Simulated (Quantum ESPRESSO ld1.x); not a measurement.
Species: Po49+. Configuration: [Ar] 3d10 4s2 4p5. All-electron calculation, Dirac Kohn-Sham, BLYP, spin-unpolarised, spherical densities, point nucleus; open shells are shared between the two j in proportion to 2j + 1. Program: ld1.x of Quantum ESPRESSO 7.5.

Radial electron density D(r) = 4 pi r^2 rho(r):

| r (bohr) | D(r) (e/bohr) |
|---|---|
| 0.0005975 | 6.880 |
| 0.0007595 | 9.779 |
| 0.0009655 | 13.80 |
| 0.001227 | 19.28 |
| 0.001548 | 26.34 |
| 0.001968 | 35.84 |
| 0.002502 | 47.83 |
| 0.00318 | 62.31 |
| 0.004043 | 78.73 |
| 0.005139 | 95.72 |
| 0.006481 | 110.5 |
| 0.008239 | 121.3 |
| 0.01047 | 124.9 |
| 0.01332 | 121.0 |
| 0.01693 | 113.4 |
| 0.02152 | 110.5 |
| 0.02714 | 119.5 |
| 0.0345 | 139.8 |
| 0.04386 | 155.9 |
| 0.05575 | 150.1 |
| 0.07088 | 126.8 |
| 0.0901 | 117.1 |
| 0.1145 | 133.6 |
| 0.1445 | 137.6 |
| 0.1836 | 98.43 |
| 0.2334 | 52.82 |
| 0.2968 | 37.64 |
| 0.3773 | 27.86 |
| 0.4796 | 10.74 |
| 0.6048 | 1.805 |
| 0.7689 | 0.09913 |
| 0.9774 | 0.001505 |

D(r) has 3 maxima, at r = 0.0103, 0.0468, 0.133 bohr, and minima at 0.0205, 0.0866 bohr, inside which lie 2.04, 10.96 electrons.

Timing: the run behind this took 0.89 s of wall time on one thread (processor not recorded).
